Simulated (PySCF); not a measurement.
## Finite-field polarisability of Pb (lead, neutral)

[Xe] 4f14 5d10 6s2 6p2, high-spin 3P determinant. Computed with PySCF 2.14 in ANO-RCC-VTZP (8s7p5d3f2g, 93 functions), with scalar relativity by spin-free X2C-1e. Frozen: [Xe] 4f14 5d10. Energy changes in a uniform field (μhartree):

```
axis  F (au)        HF       MP2      CCSD   CCSD(T)
   x  0.0024   -96.146   -94.889   -94.758   -94.708
   x  0.0048  -384.585  -379.557  -379.030  -378.827
   y  0.0022  -101.349  -100.023   -99.917   -99.839
   y  0.0044  -405.430  -400.122  -399.695  -399.384
   z  0.0022  -101.349  -100.023   -99.917   -99.839
   z  0.0044  -405.430  -400.122  -399.695  -399.384
```

Task: Derive α along x at CCSD(T) from the two fields.

Result: With ΔE = −αF²/2 − γF⁴/24, α = −(16 ΔE(F) − ΔE(2F))/(6F²) = 32.88 bohr³.

Task: And the mean polarisability at each level?

Result: HF 39.05, MP2 38.54, CCSD 38.49, CCSD(T) 38.46 bohr³. Reference: 47 ± 3 bohr³ (recommended; Schwerdtfeger and Nagle, table of static dipole polarizabilities (2023 update)).

CCSD(T) lies more than 5 % below the reference, which points to too few diffuse and polarisation functions.

Spin-orbit coupling is strong in this species (close to jj coupling), so the high-spin LS determinant is a model state, not a physical level.

The basis has no added diffuse functions, which lowers α.
